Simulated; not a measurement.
Reactions of `[NH2][Hf]([F])([F])[Cl]`.

Isolated molecules relaxed with PBE0-D4/def2-TZVP; ΔE leaves out vibrations. CBS: MP2 limit from def2 TZ/QZ plus the TZ coupled-cluster correction, frozen cores. This one scheme is used for every species. def2 core potentials past Kr. For Br, Ge, Hf, Mo, Sn, V outer-core shells are correlated without core-valence functions, which leaves a few kJ/mol of doubt a bond. Scalar relativity is left out up to krypton. One conformer a species, not always the lowest.

(1) Order these by ΔE at CCSD(T)/CBS, lowest first. (Best estimate.)
A. `[NH2][Hf]([F])([F])[Cl]` + `C[CH2][Ge][NH2]` → `[NH2][Hf]([NH2])([F])[F]` + `C[CH2][Ge][Cl]`
B. `[NH2][Hf]([F])([F])[Cl]` + `[NH]=[V]([NH2])([OH])[Cl]` → `[NH2][Hf]([F])([Cl])[Cl]` + `[NH]=[V]([NH2])([OH])[F]`
C. `[NH2][Hf]([F])([F])[Cl]` + `[CH3][Mo](=[O])([F])=[S]` → `[NH2][Hf]([F])([F])[F]` + `[CH3][Mo](=[O])(=[S])[Cl]`
D. `[NH2][Hf]([F])([F])[Cl]` + `[NH2][SnH]([OH])[F]` → `[NH2][Hf]([NH2])([F])[Cl]` + `[OH][SnH]([F])[F]`
E. `[NH2][Hf]([F])([F])[Cl]` + `COB(N)Br` → `[F][Hf]([F])([Cl])[Br]` + `COB(N)N`
F. `[NH2][Hf]([F])([F])[Cl]` + `OCBBr` → `[NH2][Hf]([F])([Cl])[Br]` + `OCBF`
G. `[NH2][Hf]([F])([F])[Cl]` + `FCO[SiH3]` → `[F][Hf]([F])([F])[Cl]` + `NCO[SiH3]`
H. `[NH2][Hf]([F])([F])[Cl]` + `Sc1ccccc1` → `[F][Hf]([F])([Cl])[c]1ccccc1` + `NS`

Largest T1 diagnostic: 0.030, for `[NH]=[V]([NH2])([OH])[Cl]`, so its coupled-cluster energy is less sure.

## Answers

(1) G (-112.1 kJ/mol), E (-80.9 kJ/mol), F (-37.6 kJ/mol), C (-28.5 kJ/mol), B (+21.7 kJ/mol), A (+48.3 kJ/mol), D (+60.4 kJ/mol), H (+165.5 kJ/mol).

Wall-clock times of runs on species here (5 to 15 atoms): PBE0-D4/def2-TZVP relaxation (25 runs), 5.5 to 93 s each on 2 to 4 threads, plus one NVIDIA H100 GPU for 3 of the runs; PBE0-D4/def2-TZVP vibrational analysis (23 runs), 9 s to 5.2 min each on 2 to 4 threads, plus one NVIDIA H100 GPU for 2 of the runs. They ran on various AMD EPYC, Arm Neoverse and Intel Xeon processors (where recorded). Some hosts and some GPUs were shared, so the times are rough. The program was a development build.
